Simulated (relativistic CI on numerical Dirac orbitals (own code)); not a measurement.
## Electric-dipole lines of No76+

Method of calculation: Dirac-Coulomb-Breit CI, KLI orbitals optimised for each configuration, QED by a radiative potential, unscaled Slater integrals (own radial code, finite nucleus).

Configurations in the expansion (outside the closed core [Ne]): 3s2.3p6.3d8, 3s2.3p5.3d9, 3s2.3p4.3d10, 3s.3p6.3d9, 3p6.3d10, 3s.3p5.3d10, 3s2.3p6.3d7.4s, 3s2.3p6.3d7.4p, 3s2.3p4.3d9.4s, 3s2.3p6.3d7.4d, 3s2.3p5.3d8.4s, 3s2.3p6.3d7.4f, 3s2.3p4.3d9.4p, 3s2.3p6.3d6.4s2, 3s2.3p4.3d9.4d, 3s2.3p5.3d8.4p, 3s.3p5.3d9.4s, 3s2.3p6.3d6.4s.4p, 3s2.3p5.3d8.4d, 3s.3p5.3d9.4p, 3s2.3p6.3d6.4s.4d, 3s2.3p6.3d7.5s, 3s2.3p5.3d8.4f, 3s2.3p6.3d6.4p2, 3s.3p6.3d8.4s, 3s2.3p5.3d7.4s2, 3s2.3p6.3d7.5p, 3s.3p5.3d9.4d, 3s2.3p6.3d6.4p.4d, 3s2.3p6.3d7.5d, 3s2.3p5.3d7.4s.4p, 3p6.3d9.4s, 3s2.3p6.3d7.5f, 3s.3p6.3d8.4p, 3s2.3p6.3d7.5g, 3p6.3d9.4p. Levels of other configurations are missing.

| λ vac (Å) | Lower | Upper | A (s⁻¹) | E lower (10³ cm⁻¹) | E upper (10³ cm⁻¹) |
| --- | --- | --- | --- | --- | --- |
| 2.5215 | 3s2.3p6.3d8 3F_4 [1] | 3s2.3p6.3d7.4f 3G°_5 [369] | 9.43e+14 | 0.0 | 39658.4 |
| 2.5259 | 3s2.3p6.3d8 1D_2 [2] | 3s2.3p6.3d7.4f 1F°_3 [375] | 1.08e+15 | 116.6 | 39706.0 |
| 2.5278 | 3s2.3p6.3d8 3F_4 [1] | 3s2.3p6.3d7.4f 3F°_4 [354] | 4.48e+14 | 0.0 | 39560.3 |
| 2.5297 | 3s2.3p6.3d8 3F_4 [1] | 3s2.3p6.3d7.4f 3G°_5 [352] | 2.60e+14 | 0.0 | 39530.9 |
| 2.5332 | 3s2.3p6.3d8 1D_2 [2] | 3s2.3p6.3d7.4f 1D°_2 [361] | 4.49e+14 | 116.6 | 39592.1 |
| 2.5335 | 3s2.3p6.3d8 3F_4 [1] | 3s2.3p6.3d7.4f 3F°_4 [339] | 4.50e+14 | 0.0 | 39471.1 |
| 2.5351 | 3s2.3p6.3d8 1S_0 [3] | 3s2.3p6.3d7.4f 3D°_1 [393] | 9.12e+14 | 382.5 | 39829.3 |
| 2.5381 | 3s2.3p6.3d8 1D_2 [2] | 3s2.3p6.3d7.4f 3D°_2 [347] | 2.61e+14 | 116.6 | 39516.7 |
| 2.5400 | 3s2.3p6.3d8 1D_2 [2] | 3s2.3p6.3d7.4f 3P°_1 [342] | 6.33e+14 | 116.6 | 39486.1 |
| 2.5425 | 3s2.3p6.3d8 3F_4 [1] | 3s2.3p6.3d7.4f 3D°_3 [317] | 3.40e+14 | 0.0 | 39332.0 |
| 2.8132 | 3s2.3p6.3d8 3F_4 [1] | 3s2.3p5.3d8.4s 3D°_3 [131] | 6.21e+13 | 0.0 | 35546.3 |
| 2.8244 | 3s2.3p6.3d8 1G_4 [6] | 3s2.3p5.3d8.4s 1G°_4 [240] | 6.94e+13 | 2648.4 | 38054.7 |
| 2.8409 | 3s2.3p6.3d8 3F_4 [1] | 3s2.3p5.3d8.4s 3F°_4 [123] | 6.53e+13 | 0.0 | 35200.0 |
| 2.8465 | 3s2.3p6.3d8 1G_4 [6] | 3s2.3p5.3d8.4s 1H°_5 [229] | 1.03e+14 | 2648.4 | 37778.7 |
| 2.8565 | 3s2.3p6.3d8 1D_2 [2] | 3s2.3p5.3d8.4s 3D°_3 [121] | 8.75e+13 | 116.6 | 35124.5 |
| 2.8597 | 3s2.3p6.3d8 3F_4 [1] | 3s2.3p5.3d8.4s 3G°_5 [115] | 1.07e+14 | 0.0 | 34968.4 |
| 2.9133 | 3s2.3p6.3d8 3F_4 [1] | 3s2.3p6.3d7.4p 3F°_4 [95] | 7.33e+13 | 0.0 | 34324.8 |
| 3.1106 | 3s2.3p6.3d8 3F_4 [1] | 3s2.3p6.3d7.4p 3G°_5 [71] | 5.04e+13 | 0.0 | 32148.5 |
| 3.1203 | 3s2.3p6.3d8 1G_4 [6] | 3s2.3p6.3d7.4p 1G°_4 [111] | 6.00e+13 | 2648.4 | 34696.5 |
| 3.1205 | 3s2.3p6.3d8 3F_4 [1] | 3s2.3p6.3d7.4p 5D°_4 [65] | 3.96e+13 | 0.0 | 32045.7 |
| 5.5477 | 3s2.3p6.3d8 3F_2 [8] | 3s2.3p5.3d9 3D°_1 [23] | 7.07e+13 | 5051.5 | 23076.9 |
| 5.5686 | 3s2.3p6.3d8 3F_3 [4] | 3s2.3p5.3d9 3F°_3 [21] | 2.23e+13 | 2482.0 | 20439.9 |
| 5.5893 | 3s2.3p5.3d9 3F°_3 [16] | 3s2.3p4.3d10 1D_2 [29] | 8.16e+13 | 9802.7 | 27693.9 |
| 5.5908 | 3s2.3p6.3d8 3F_3 [4] | 3s2.3p5.3d9 3P°_2 [20] | 2.65e+13 | 2482.0 | 20368.6 |
| 5.6207 | 3s2.3p6.3d8 1G_4 [6] | 3s2.3p5.3d9 3F°_3 [21] | 5.71e+13 | 2648.4 | 20439.9 |
| 5.6288 | 3s2.3p6.3d8 3P_2 [5] | 3s2.3p5.3d9 3P°_2 [20] | 3.12e+13 | 2602.8 | 20368.6 |
| 5.6818 | 3s2.3p6.3d8 3F_2 [8] | 3s2.3p5.3d9 3F°_2 [22] | 3.94e+13 | 5051.5 | 22651.7 |
| 6.0438 | 3s2.3p5.3d9 3F°_4 [10] | 3s.3p6.3d9 3D_3 [24] | 5.89e+13 | 7028.0 | 23573.8 |
| 13.435 | 3s2.3p6.3d7.4p 3F°_4 [36] | 3s2.3p5.3d8.4p 3D_3 [169] | 1.44e+13 | 29451.8 | 36895.0 |
| 13.481 | 3s2.3p6.3d7.4p 3G°_5 [37] | 3s2.3p5.3d8.4p 3F_4 [168] | 1.04e+13 | 29468.8 | 36886.6 |
| 13.504 | 3s2.3p6.3d7.4s 5F_5 [30] | 3s2.3p5.3d8.4s 3F°_4 [126] | 9.86e+12 | 28083.1 | 35488.5 |
| 13.608 | 3s2.3p6.3d8 3F_4 [1] | 3s2.3p5.3d9 3D°_3 [12] | 7.59e+12 | 0.0 | 7348.9 |
| 13.978 | 3s2.3p6.3d8 1G_4 [6] | 3s2.3p5.3d9 3F°_3 [16] | 4.63e+12 | 2648.4 | 9802.7 |
| 14.089 | 3s2.3p6.3d7.4p 3G°_5 [37] | 3s2.3p5.3d8.4p 3G_5 [155] | 8.17e+12 | 29468.8 | 36566.4 |
| 14.091 | 3s2.3p5.3d9 3D°_3 [12] | 3s2.3p4.3d10 3P_2 [18] | 8.05e+12 | 7348.9 | 14445.8 |
| 14.212 | 3s2.3p6.3d8 1D_2 [2] | 3s2.3p5.3d9 1D°_2 [11] | 4.09e+12 | 116.6 | 7153.0 |
| 14.229 | 3s2.3p6.3d8 3F_4 [1] | 3s2.3p5.3d9 3F°_4 [10] | 1.78e+12 | 0.0 | 7028.0 |
| 15.017 | 3s2.3p6.3d7.4p 3I°_5 [64] | 3s2.3p6.3d7.4d 3K_6 [257] | 1.01e+13 | 32026.7 | 38686.0 |
| 15.023 | 3s2.3p6.3d7.4p 3G°_5 [37] | 3s2.3p6.3d7.4d 3H_6 [139] | 9.00e+12 | 29468.8 | 36125.3 |
| 15.059 | 3s2.3p6.3d7.4p 3I°_6 [70] | 3s2.3p6.3d7.4d 3K_7 [262] | 1.06e+13 | 32117.3 | 38757.7 |
| 16.131 | 3s2.3p6.3d7.4s 5F_4 [42] | 3s2.3p6.3d7.4p 5G°_5 [159] | 9.08e+12 | 30590.2 | 36789.4 |
| 16.141 | 3s2.3p6.3d7.4s 5F_5 [30] | 3s2.3p6.3d7.4p 5G°_6 [93] | 8.96e+12 | 28083.1 | 34278.3 |
| 16.153 | 3s2.3p6.3d7.4s 5F_5 [45] | 3s2.3p6.3d7.4p 5G°_6 [162] | 9.03e+12 | 30654.4 | 36845.3 |
| 16.153 | 3s2.3p6.3d7.4s 3D_3 [34] | 3s2.3p6.3d7.4p 3F°_4 [102] | 8.09e+12 | 28363.1 | 34553.8 |
| 16.201 | 3s2.3p6.3d7.4s 3H_6 [50] | 3s2.3p6.3d7.4p 3I°_7 [173] | 9.17e+12 | 30751.6 | 36924.0 |

Terms are leading LS components. Brackets give the number of a level in order of energy, since labels repeat. The list gives strong lines, with weight on those to low levels, without lines whose two gauges differ by over a factor of 2.5, among the lowest 400 of 7795 levels, so that lines to higher ones, which can be the strongest, are missing. Levels whose partners in the same complex of configurations lie outside the list can be far off, and so can their lines. Rates are taken at the computed energies, electric ones in the length gauge.

At this charge energies of transitions that change n are usually good to better than 1 %, and those within a shell (Δn = 0) to a few per cent.

LS names give the leading component of a level, which can be under half, so a name can repeat, a term be missing and a line seem to break the LS rules.

Timing: the calculation behind this took 11 s (wall time) on one thread (processor not recorded).
